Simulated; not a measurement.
Reactions of CH$_{8}$ClNOSi$_{2}$ (`CO[Si](N)([SiH3])Cl`).

Gas-phase electronic energies from the program, PBE0-D4/def2-TZVP geometries. CCSD(T)/CBS adds triple-zeta CCSD(T) − MP2 to the extrapolated MP2 energy (def2 sets, frozen cores). This one scheme is used for every species, atoms too. DFT in def2-TZVPP. No spin–orbit coupling; open shells (•) take unrestricted orbitals. Spin–orbit coupling would lower the free atoms: a little for C, Cl, O, Si. def2 core potentials past Kr. For Ge, Se, Sn outer-core shells are correlated without core-valence functions, so the limit isn't a true one: a few kJ/mol of doubt a bond, and 10 to 20 or more in all where bonds break to atoms. Scalar relativity is left out up to krypton. One conformer a species, not always the lowest.

```csv
reaction,PBE0-D4 (kcal/mol),HF/CBS(def2) (kcal/mol),MP2/CBS(def2) (kcal/mol),ωB97M-V (kcal/mol)
`CO[Si](N)([SiH3])Cl` + `C=C[SiH2]O` → `C=C[SiH2]O[SiH3]` + `CO[SiH](N)Cl`,-21.3,-34.0,-27.3,-26.0
`CO[Si](N)([SiH3])Cl` + `[OH][GeH2][SH]` → `[SiH3][O][GeH2][SH]` + `CO[SiH](N)Cl`,-20.0,-31.9,-26.1,-24.9
`CO[Si](N)([SiH3])Cl` + H₂O → `CO[Si](N)(O)[SiH3]` + HCl,1.9,-1.0,2.7,0.8
`CO[Si](N)([SiH3])Cl` + H₂ → `CO[SiH](N)Cl` + SiH₄,-3.2,-14.0,-5.0,-6.4
`CO[Si](N)([SiH3])Cl` + silanol → `N[Si]([SiH3])(Cl)O[SiH3]` + CH₃OH,-3.2,-4.4,-2.9,-2.7
`CO[Si](N)([SiH3])Cl` → C• + Cl• + 8 H• + N• + O• + 2 Si•,1168.1,853.6,1190.1,1178.1
`CO[Si](N)([SiH3])Cl` + `[AlH2][BH]O[SiH3]` → `[AlH2][B]([SiH3])O[SiH3]` + `CO[SiH](N)Cl`,2.6,6.2,3.3,2.4
`CO[Si](N)([SiH3])Cl` + ethylene → `C=C[Si](N)(Cl)OC` + SiH₄,-1.4,-4.6,-4.7,-4.4
`CO[Si](N)([SiH3])Cl` + `NC[SeH]` → `NC[Se][SiH3]` + `CO[SiH](N)Cl`,-15.4,-18.6,-19.8,-17.9
`CO[Si](N)([SiH3])Cl` + `[OH][SnH]([F])[F]` → `[OH][Sn]([F])([F])[SiH3]` + `CO[SiH](N)Cl`,-9.7,-12.2,-12.4,-11.1
```

Question: Give the CCSD(T)/CBS values in the same order. (Best estimate.)

Answer: Computed: -25.8, -24.5, 1.2, -5.2, -3.2, 1176.1, 3.0, -3.3, -17.3, -11.1 kcal/mol.

Largest T1 diagnostic: 0.015, for `[OH][SnH]([F])[F]`.

Wall-clock times of runs on species here (2 to 15 atoms): PBE0-D4/def2-TZVPP single point (22 runs), 0.05 to 8 s each on 2 to 4 threads, plus one NVIDIA H100 GPU for 4 of the runs; PBE0-D4/def2-TZVP vibrational analysis (17 runs), 0.15 s to 4.3 min each on 2 to 4 threads. They ran on various AMD EPYC, Arm Neoverse and Intel Xeon processors (where recorded). Some hosts and some GPUs were shared, and the program was a development build.
